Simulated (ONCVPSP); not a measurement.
cerium (Ce): ONCV pseudisation with LDA (Perdew-Wang 92), non-relativistic reference atom.

ONCVPSP 4.0.1 was run on this input:

```
# ATOM AND REFERENCE CONFIGURATION
# atsym  z   nc   nv     iexc    psfile
  Ce 58.00   11    3  -001012      upf
#
#   n    l    f
    1    0    2.00
    2    0    2.00
    2    1    6.00
    3    0    2.00
    3    1    6.00
    3    2   10.00
    4    0    2.00
    4    1    6.00
    4    2   10.00
    5    0    2.00
    5    1    6.00
    4    3    1.00
    5    2    1.00
    6    0    2.00
#
# PSEUDOPOTENTIAL AND OPTIMIZATION
# lmax
    3
#
#   l,   rc,      ep,       ncon, nbas, qcut
    0    3.10    0.00    3    7    2.30
    1    3.90    0.20    5    9    1.90
    2    3.80    0.00    4    8    3.60
    3    1.65    0.00    4    8   12.30
#
# LOCAL POTENTIAL
# lloc, lpopt,  rc(5),   dvloc0
    4    4    1.10    0.00
#
# VANDERBILT-KLEINMAN-BYLANDER PROJECTORs
# l, nproj, debl
    0    2    0.50
    1    2    0.70
    2    3    1.70
    3    2    2.90
#
# MODEL CORE CHARGE
# icmod, fcfact, rcfact
    3    3.50    1.45
#
# LOG DERIVATIVE ANALYSIS
# epsh1, epsh2, depsh
   -2.00    5.00    0.02
#
# OUTPUT GRID
# rlmax, drl
    6.00    0.01
#
# TEST CONFIGURATIONS
# ncnf
    4
# nvcnf
#   n    l    f
    3
    4    3    1.00
    5    2    1.00
    6    0    1.00
#
    3
    4    3    1.00
    5    2    1.00
    6    0    0.00
#
    3
    4    3    1.00
    5    2    0.00
    6    0    0.00
#
    3
    4    3    0.00
    5    2    2.00
    6    0    2.00
#
```

Command:

```bash
oncvpspnr.x < Ce.dat > Ce.out
```

Output (shortened: citation, most of the input echo, consistency checks and plot data are left out):

```
ONCVPSP  (Optimized Norm-Conservinng Vanderbilt PSeudopotential)
scalar-relativistic version 4.0.1

#   n    l    f        energy (Ha)
    1    0    2.00    -1.4061467E+03
    2    0    2.00    -2.1868463E+02
    2    1    6.00    -2.0692513E+02
    3    0    2.00    -4.7035102E+01
    3    1    6.00    -4.1938143E+01
    3    2   10.00    -3.2412440E+01
    4    0    2.00    -9.4325200E+00
    4    1    6.00    -7.5318901E+00
    4    2   10.00    -4.1923334E+00
    5    0    2.00    -1.3695688E+00
    5    1    6.00    -8.4997531E-01
    4    3    1.00    -3.3724083E-01
    5    2    1.00    -1.4051860E-01
    6    0    2.00    -1.3403888E-01

Reference configufation results
  iterations    28
  all-electron total energy (Ha)   -8.56333315D+03

Begin loop to  construct optimized pseudo wave functions
and semi-local pseudopoentials for all angular momenta

   Wellstate for l =  0  n =  7
     eigenvalue =   0.3660
     asymptotic potential =   0.8660
     half-point radius =  6.9187

Calculating optimized projector #   1

 for l=   0

    Fraction of norm inside rc  0.165546
    Optimizing pswf for qcut=   2.30 a_B^-1,  ecut=   2.65 Ha
    Residual kinetic energy error=  3.73D-04 Ha

    Energy error per electron        Cutoff
         Ha          eV             Ha
         0.01000     0.27211        0.67
         0.00100     0.02721        1.57
         0.00010     0.00272        9.33
         0.00001     0.00027       17.11

Calculating optimized projector #   2

 for l=   0

    Fraction of norm inside rc  0.215178
    Optimizing pswf for qcut=   2.30 a_B^-1,  ecut=   2.65 Ha
    Residual kinetic energy error=  1.19D-04 Ha

    Energy error per electron        Cutoff
         Ha          eV             Ha
         0.01000     0.27211        1.49
         0.00100     0.02721        2.06
         0.00010     0.00272        5.67
         0.00001     0.00027       23.54

WARNING wellstate: moderately localized bound state found for n= 6 l=  1
WARNING scattering state with energy  0.05000000
WARNING will be used for the first projector

   Wellstate for l =  1  n =  7
     eigenvalue =   0.0500
     asymptotic potential =   0.5500
     half-point radius = 25.3917

   Wellstate for l =  1  n =  8
     eigenvalue =   0.7500
     asymptotic potential =   1.2500
     half-point radius =  8.4566

Calculating optimized projector #   1

 for l=   1

    Fraction of norm inside rc  0.078913
    Optimizing pswf for qcut=   1.90 a_B^-1,  ecut=   1.80 Ha
    Residual kinetic energy error=  1.67D-04 Ha

    Energy error per electron        Cutoff
         Ha          eV             Ha
         0.01000     0.27211        0.28
         0.00100     0.02721        0.82
         0.00010     0.00272        5.39
         0.00001     0.00027       15.85

Calculating optimized projector #   2

 for l=   1

    Fraction of norm inside rc  0.195880
    Optimizing pswf for qcut=   1.90 a_B^-1,  ecut=   1.80 Ha
    Residual kinetic energy error=  2.82D-02 Ha

    Energy error per electron        Cutoff
         Ha          eV             Ha
         0.01000     0.27211        5.45
         0.00100     0.02721       19.45
         0.00010     0.00272       22.39
         0.00001     0.00027       24.72

   Wellstate for l =  2  n =  8
     eigenvalue =   1.5595
     asymptotic potential =   2.0595
     half-point radius =  6.5653

   Wellstate for l =  2  n = 10
     eigenvalue =   3.2595
     asymptotic potential =   3.7595
     half-point radius =  6.7314

Calculating optimized projector #   1

 for l=   2

    Fraction of norm inside rc  0.819337
    Optimizing pswf for qcut=   3.59 a_B^-1,  ecut=   6.46 Ha
    Residual kinetic energy error=  8.85D-06 Ha

    Energy error per electron        Cutoff
         Ha          eV             Ha
         0.01000     0.27211        3.65
         0.00100     0.02721        4.75
         0.00010     0.00272        5.56
         0.00001     0.00027        7.12

Calculating optimized projector #   2

 for l=   2

    Fraction of norm inside rc  0.246762
    Optimizing pswf for qcut=   3.59 a_B^-1,  ecut=   6.46 Ha
    Residual kinetic energy error=  7.51D-04 Ha

    Energy error per electron        Cutoff
         Ha          eV             Ha
         0.01000     0.27211        4.97
         0.00100     0.02721        6.63
         0.00010     0.00272       13.75
         0.00001     0.00027       21.23

Calculating optimized projector #   3

 for l=   2

    Fraction of norm inside rc  0.191685
    Optimizing pswf for qcut=   3.59 a_B^-1,  ecut=   6.46 Ha
    Residual kinetic energy error=  6.96D-03 Ha

    Energy error per electron        Cutoff
         Ha          eV             Ha
         0.01000     0.27211        6.36
         0.00100     0.02721       10.77
         0.00010     0.00272       23.00
         0.00001     0.00027       26.58

   Wellstate for l =  3  n =  6
     eigenvalue =   2.5628
     asymptotic potential =   3.0628
     half-point radius =  3.2437

Calculating optimized projector #   1

 for l=   3

    Fraction of norm inside rc  0.881189
    Optimizing pswf for qcut=  12.30 a_B^-1,  ecut=  75.60 Ha
    Residual kinetic energy error=  4.45D-08 Ha

    Energy error per electron        Cutoff
         Ha          eV             Ha
         0.01000     0.27211       47.35
         0.00100     0.02721       55.07
         0.00010     0.00272       61.04
         0.00001     0.00027       66.34

Calculating optimized projector #   2

 for l=   3

    Fraction of norm inside rc  0.168289
    Optimizing pswf for qcut=  12.30 a_B^-1,  ecut=  75.60 Ha
    Residual kinetic energy error=  5.47D-07 Ha

    Energy error per electron        Cutoff
         Ha          eV             Ha
         0.01000     0.27211       49.61
         0.00100     0.02721       58.15
         0.00010     0.00272       64.77
         0.00001     0.00027       69.79

Construct Vanderbilt / Kleinmman-Bylander projectors

B matrix Hermiticity error, ll=   0
   1   2   -8.6830E-09

  Orthonormal projector coefficients  8.9784E+00  1.6738E+00

B matrix Hermiticity error, ll=   1
   1   2   -5.1191E-10

  Orthonormal projector coefficients  5.7657E+00  8.0922E-01

B matrix Hermiticity error, ll=   2
   1   2    9.3929E-09
   1   3   -8.3849E-08
   2   3   -1.3441E-07

  Orthonormal projector coefficients  3.7679E+00 -2.1548E+00 -3.1452E-01

B matrix Hermiticity error, ll=   3
   1   2   -1.2805E-08

  Orthonormal projector coefficients -1.0628E+01 -3.1234E+00

Model core correction analysis
  based on d2Exc/dn_idn_j

d2excae - all-electron derivatives

   -1.906495D-02   -4.233211D-03   -1.231235D-03
   -4.233087D-03   -1.633465D-02   -1.121745D-02
   -1.231160D-03   -1.121421D-02   -2.121403D-02

d2excps - pseudofunction derivatives with no core correction

   -1.732956D-01   -1.905731D-02   -2.121684D-03
   -1.907179D-02   -4.344046D-02   -1.774676D-02
   -2.123470D-03   -1.775275D-02   -2.407661D-02

rms 2nd derivative error    5.276460E-02

rmatch, rhocmatch    2.9285    0.0879

Teter function model core charge with specified parameters

d2excps - pseudofunction derivatives with core correction

   -1.506161D-01   -1.350542D-02   -1.477929D-03
   -1.351495D-02   -2.898072D-02   -1.323521D-02
   -1.478690D-03   -1.323436D-02   -2.051577D-02

rms 2nd derivative error    4.428005E-02

Pseudoatom total energy   -2.919879

Diagnostic tests using Vanderbilt-Kleinman-Bylander pseudopotentials
  1 or more projectors used as specified by nproj input data

   l    rcore       rmatch      e in        delta e   norm test  slope test

   0   3.1090147   3.2034111  -0.1340389  -0.0000165   0.9998956   1.0002495
run_diag: lschvkbbe ERROR   2   1   0  60  3.65961128E-01  2.79365015E-01
   0   3.1090147   3.2034111   0.3659611  -0.0865961   0.0707183   0.1051260

   1   3.9025281   4.0210173   0.0500000   0.0000000   1.0000000   1.0000000
   1   3.9025281   4.0210173   0.7500000  -0.0000001   1.0000002   1.0000002

   2   3.8102556   3.9259433  -0.1405186  -0.0000001   0.9999995   0.9999991
   2   3.8102556   3.9259433   1.5594814   0.0000001   1.0000005   1.0000005
   2   3.8102556   3.9259433   3.2594814  -0.0000002   0.9999998   0.9999998

   3   1.6589557   1.7093252  -0.3372408  -0.0000002   0.9999997   0.9999995
   3   1.6589557   1.7093252   2.5627592  -0.0000000   1.0000000   1.0000000

 Testing for bound ghosts
   n   l    E NL Schr. Eq   E Basis Diag.   E Cutoff

       0                       -1.310170     26.81  WARNING - GHOST(-)
       0                       -1.001883     26.81  WARNING - GHOST(-)
   1   0       -0.134055       -0.130133     26.81

       1                       -2.831692     25.83  WARNING - GHOST(-)
       1                       -0.051987     25.83  WARNING - GHOST(-)

   3   2       -0.140519       -0.140469     30.57

   4   3       -0.337241       -0.336826    141.45

 Testing for highly-localized positive-energy ghosts
       l    <radius>/rc     E Basis Diag.   E Cutoff

       1        0.686047        1.037331     25.83  WARNING - GHOST(+)

       2        0.461268        2.052491     30.57  WARNING - GHOST(+)

Test configuration 0

   n   l     f        eae           eps        diff
   1   0  2.0000-1406.14672313
   2   0  2.0000 -218.68462908
   2   1  6.0000 -206.92513354
   3   0  2.0000  -47.03510232
   3   1  6.0000  -41.93814338
   3   2 10.0000  -32.41244005
   4   0  2.0000   -9.43252000
   4   1  6.0000   -7.53189012
   4   2 10.0000   -4.19233336
   5   0  2.0000   -1.36956881
   5   1  6.0000   -0.84997531
   4   3  1.0000   -0.33724083   -0.33724106   -2.36D-07
   5   2  1.0000   -0.14051860   -0.14051868   -7.91D-08
   6   0  2.0000   -0.13403888   -0.13405536   -1.65D-05

    Total energies and differences
      AE_ref= -8.56333315D+03  AE_tst= -8.56333315D+03  dif=  0.00D+00
      PS_ref= -2.91987927D+00  PS_tst= -2.91987927D+00  dif=  2.66D-15
      PSP excitation error= -2.66D-15

Test configuration 1

   n   l     f        eae           eps        diff
   1   0  2.0000-1406.36241347
   2   0  2.0000 -218.89965808
   2   1  6.0000 -207.14020592
   3   0  2.0000  -47.25005237
   3   1  6.0000  -42.15310094
   3   2 10.0000  -32.62738353
   4   0  2.0000   -9.64724660
   4   1  6.0000   -7.74659247
   4   2 10.0000   -4.40695654
   5   0  2.0000   -1.58288245
   5   1  6.0000   -1.06246339
   4   3  1.0000   -0.55130992   -0.55078083    5.29D-04
   5   2  1.0000   -0.34179655   -0.34281747   -1.02D-03
   6   0  1.0000   -0.30569403   -0.30747712   -1.78D-03

    Total energies and differences
      AE_ref= -8.56333315D+03  AE_tst= -8.56311494D+03  dif=  2.18D-01
      PS_ref= -2.91987927D+00  PS_tst= -2.70096386D+00  dif=  2.19D-01
      PSP excitation error= -7.02D-04

Test configuration 2

psatom: WARNING lschvkbb convergence error n,l,iter=   1   0  47
ea(ii),et,emin,emax -4.434151E-01 -4.514854E-01 -4.514854E-01 -4.514854E-01
run_config: WARNING for fully non-local PS atom, stg. 1
 WARNING no output for configuration 3

Test configuration 3

psatom: WARNING lschvkbb convergence error n,l,iter=   1   0  30
ea(ii),et,emin,emax -4.344836E-01 -4.500824E-01 -4.500824E-01 -4.500824E-01
run_config: WARNING for fully non-local PS atom, stg. 1
 WARNING no output for configuration 4

Test configuration 4

psatom: WARNING lschvkbb convergence error n,l,iter=   3   2   1
ea(ii),et,emin,emax -1.795675E-01 -1.975243E-01 -1.975243E-01 -1.975243E-01
run_config: WARNING for fully non-local PS atom, stg. 2
 WARNING no output for configuration 5
```

oncvpspnr.x prints “scalar-relativistic version” in its banner although the run is non-relativistic.

Note: ghosts flagged at negative energy: s at -35.7 eV, s at -27.3 eV, p at -77.1 eV (a further GHOST(-) flag falls on a real empty level of the atom); GHOST(+) flagged for p at 28.2 eV, d at 55.9 eV. A true bound ghost makes a file unfit for plane-wave use.

The run took about 7.5 s on one core of a shared server CPU.
